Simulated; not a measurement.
Results of a calculation; reference values are marked as such.
Species: Am+. Configuration: [Rn] 5f7 6d1 (not the ground configuration).

Level of theory: Dirac Kohn-Sham, PW91, spin-unpolarised, spherical densities, finite nucleus; open shells fill j = l - 1/2 first; Fermi nuclear charge, rms radius 5.9048 fm (a radial shooting solver on a logarithmic mesh with Libxc functionals).

Energy parts (eV):
| part | energy |
|---|---|
| total | -829900.19 |
| kinetic | 1033005.04 |
| electron-nucleus | -2156905.37 |
| Hartree | 307892.90 |
| exchange-correlation | -13892.76 |

Orbitals (lengths in bohr, moments of r in powers of bohr; r(max) is where P^2 peaks; r(90%) holds 90 % of the orbital's charge):
orbital  occ.  eigenvalue (eV)  r(90%)    r(max)      <r>       <r^4>  small-component weight
1s1/2       2        -125090.2  0.0242  0.007664  0.01302   1.652e-07                1.37e-01
2s1/2       2        -23654.67  0.0853   0.04622  0.05379  0.00002204                3.26e-02
2p1/2       2        -22865.17  0.0737   0.03265  0.04333  0.00001244                3.28e-02
2p3/2       4        -18370.04  0.0878   0.04198  0.05397  0.00002483                2.73e-02
3s1/2       2        -6035.090   0.207    0.1307   0.1402   0.0007823                1.12e-02
3p1/2       2        -5668.560   0.199    0.1206   0.1314   0.0006579                1.12e-02
3p3/2       4        -4624.156   0.226    0.1391   0.1505    0.001087                9.60e-03
3d3/2       4        -4038.821   0.201    0.1067   0.1295   0.0006822                9.50e-03
3d5/2       6        -3830.746   0.209    0.1115   0.1351   0.0007863                9.10e-03
4s1/2       2        -1568.454   0.435    0.2903   0.3039     0.01562                4.13e-03
4p1/2       2        -1400.279   0.437    0.2858   0.3015     0.01574                4.03e-03
4p3/2       4        -1123.566   0.489    0.3212   0.3388     0.02473                3.41e-03
4d3/2       4        -854.7720   0.495    0.3084   0.3341     0.02545                3.20e-03
4d5/2       6        -804.4101   0.510    0.3184   0.3451     0.02878                3.05e-03
4f5/2       6        -450.6020   0.512    0.2688   0.3313     0.02900                2.71e-03
4f7/2       8        -437.1170   0.519    0.2731   0.3367     0.03076                2.65e-03
5s1/2       2        -355.2198   0.885    0.5980   0.6271      0.2708                1.37e-03
5p1/2       2        -288.0841   0.924    0.6130   0.6495      0.3200                1.27e-03
5p3/2       4        -220.0566    1.04    0.6854   0.7293      0.5090                1.05e-03
5d3/2       4        -121.2961    1.18    0.7346   0.8094      0.8369                8.49e-04
5d5/2       6        -111.1728    1.22    0.7580   0.8375      0.9623                8.00e-04
6s1/2       2         -55.2805    1.99     1.269    1.393       6.833                3.26e-04
6p1/2       2         -35.9159    2.26     1.384    1.563       11.45                2.57e-04
6p3/2       4         -25.4526    2.66     1.595    1.830       21.98                1.86e-04
5f5/2       6          -7.8962    2.22    0.9503    1.346       14.18                3.62e-04
5f7/2       1          -6.7587    2.35    0.9707    1.408       18.78                3.39e-04
6d3/2       1          -6.2984    4.89     2.311    3.090       246.7                6.21e-05
6d5/2       0          -5.7940    5.24     2.455    3.299       319.4                5.37e-05

The highest occupied level is 6d3/2 at -6.298 eV. The density falls to 0.001 e/bohr^3 at r = 4.25 bohr. Summed over all electrons, <r^2> = 69.32 bohr^2, which gives a Langevin (diamagnetic) susceptibility term of -54.9 x 10^-6 cm^3/mol. The electron density at the nucleus is 7.883e+06 e/bohr^3.

Cost: the calculation behind this took 0.3 s of wall time on one thread of Arm Neoverse N1. The host was shared, so the time is rough.
